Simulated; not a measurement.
Values are calculated unless marked as measured or tabulated.
The silver ion Ag3+, 44 electrons, occupied as [Kr] 4d8. Code: a radial shooting solver on a logarithmic mesh with Libxc functionals. Model: scalar-relativistic Kohn-Sham, PBE, spin-unpolarised, spherical densities, finite nucleus; Fermi nuclear charge, rms radius 4.5454 fm.

Local quantities along the radius. ELF = 1/(1 + alpha^2) is the electron localisation function; alpha = (tau - tau_W)/tau_unif compares the Pauli kinetic energy density with that of the uniform gas. tau is taken from the large components.

```
   r/bohr * ELF (the largest magnitude, 0.999, reaches the edge; | marks zero)
 0.002897 |                                                      *
 0.003864 |                                                      *
 0.005112 |                                                      *
 0.006818 |                                                      *
 0.009094 |                                                      *
  0.01213 |                                                      *
  0.01605 |                                                     *
   0.0214 |                                                  *
  0.02855 |                                       *
  0.03777 |                      *
  0.05038 |                 *
   0.0672 |                             *
  0.08962 |                                        *
   0.1186 |                                      *
   0.1582 |                    *
   0.2109 |                    *
   0.2791 |                                     *
   0.3723 |                                        *
   0.4965 |                  *
   0.6622 |             *
   0.8762 |                                       *
    1.169 |                                       *
    1.559 |                        *
    2.062 |       *
    2.751 |*
    3.669 *
    4.893 *
```

On this mesh the ELF has minima near r = 0.050, 0.18, 0.57 bohr, which separate the shells, and maxima near 0.10 (0.76), 0.32 (0.77), 1.0 (0.77).

The calculation behind this took 0.1 s of wall time on one thread of Arm Neoverse V2. The host was shared with other jobs, which can slow a run.
